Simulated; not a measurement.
U X, configuration [Hg] 6p3.

Calculated with a radial shooting solver on a logarithmic mesh with Libxc functionals: scalar-relativistic Kohn-Sham, r2SCAN, spin-unpolarised, spherical densities, finite nucleus; meta-GGA in the generalised Kohn-Sham scheme; Fermi nuclear charge, rms radius 5.8571 fm.

Energy parts (eV):
total: -760459.29
kinetic: 893248.61
electron-nucleus: -1913369.38
Hartree: 272381.88
exchange-correlation: -12720.40

Orbitals (lengths in bohr, moments of r in powers of bohr; <r^-3> diverges for s and p1/2; r(max) is where P^2 peaks):
| orbital | occ. | eigenvalue (eV) | <r> | r(max) | <r^-3> |
|---|---|---|---|---|---|
| 1s | 2 | -116178.7 | 0.01366 | 0.008129 | - |
| 2s | 2 | -21864.60 | 0.05732 | 0.04830 | - |
| 2p | 6 | -18196.11 | 0.05340 | 0.04127 | 47510 |
| 3s | 2 | -5631.870 | 0.1478 | 0.1366 | - |
| 3p | 6 | -4609.600 | 0.1520 | 0.1394 | 11550 |
| 3d | 10 | -3717.810 | 0.1384 | 0.1141 | 1280 |
| 4s | 2 | -1538.790 | 0.3201 | 0.3044 | - |
| 4p | 6 | -1203.452 | 0.3444 | 0.3250 | 3037 |
| 4d | 10 | -863.3642 | 0.3576 | 0.3282 | 307.3 |
| 4f | 14 | -503.6540 | 0.3542 | 0.2859 | 68.52 |
| 5s | 2 | -439.7560 | 0.6662 | 0.6332 | - |
| 5p | 6 | -335.4285 | 0.7456 | 0.7013 | 722.5 |
| 5d | 10 | -223.1024 | 0.8619 | 0.7886 | 61.82 |
| 5f | 0 | -117.0315 | 1.135 | 0.9754 | 8.583 |
| 6s | 2 | -159.2917 | 1.354 | 1.295 | - |
| 6p | 3 | -127.7090 | 1.543 | 1.478 | 176.9 |
| 6d | 0 | -92.0273 | 1.845 | 1.766 | 15.15 |
| 7s | 0 | -77.7234 | 2.421 | 2.415 | - |

The highest occupied level is 6p at -127.71 eV. The density falls to 0.001 e/bohr^3 at r = 2.86 bohr. For comparison, the ionisation energy in NIST's Atomic Spectra Database is 129 eV (theoretical). In exact Kohn-Sham theory the highest level is minus the ionisation energy; the functional's error, spin-orbit coupling or QED terms that a run lacks, the filling of open shells and the uncertainty of a tabulated value can all part the two.

Beside tabulated values, note that spin-unpolarised runs miss the spin-polarisation part of the exchange energy of open shells, and scalar-relativistic runs lack spin-orbit coupling.

Cost: the calculation behind this took 0.16 s of wall time on one thread (processor not recorded).
